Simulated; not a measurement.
Reaction (formal exchange of groups at the Si–C bond): `[SiH3]C[SiH2]C=S` + `OC(F)(F)Cl` → `O[SiH2]C=S` + `FC(F)(Cl)C[SiH3]`

Gas-phase electronic energies from the program, PBE0-D4/def2-TZVP geometries. CCSD(T)/CBS adds triple-zeta CCSD(T) − MP2 to the extrapolated MP2 energy (def2 sets, frozen cores). DFT in def2-TZVPP. B3LYP here is the variant with VWN-RPA as its local correlation; programs differ in this. Each species was taken in one conformer, which may not be the lowest.

```json
{"level": "B3LYP-D4", "ΔE (kcal/mol)": "-23.7"}
{"level": "B3LYP", "ΔE (kcal/mol)": "-24.8"}
{"level": "SCS-MP2/def2-TZVPP", "ΔE (kcal/mol)": "-24.9"}
{"level": "HF/def2-QZVPP", "ΔE (kcal/mol)": "-25.4"}
```

Problem. What does CCSD(T)/CBS give? (An estimate is asked.)

Solution. The program gave: -24.8 kcal/mol. The listed levels differ from it by 1.1, 0.0, -0.1, -0.6 kcal/mol.

Largest T1 diagnostic among the species: 0.015.

The D4 term adds +1.2 kcal/mol with B3LYP and +0.7 kcal/mol with PBE0; it sums over pairs of atoms, weighted by their polarisabilities, and B3LYP, whose exchange is more repulsive, gets the larger term.

CCSD(T)/CBS has its own doubt, a few kJ/mol and more with outer-core shells, so smaller differences from it don't rank the levels.

Wall-clock times of runs on species here (6 to 13 atoms): PBE0-D4/def2-TZVPP single point (4 runs), 3.1 to 5.5 s each; CCSD(T)/def2-TZVPP single point (4 runs), 85 s to 5.5 min each. They ran on 2 to 4 threads of Arm Neoverse V1 (where recorded). Some hosts were shared with other jobs. The program was a development build.
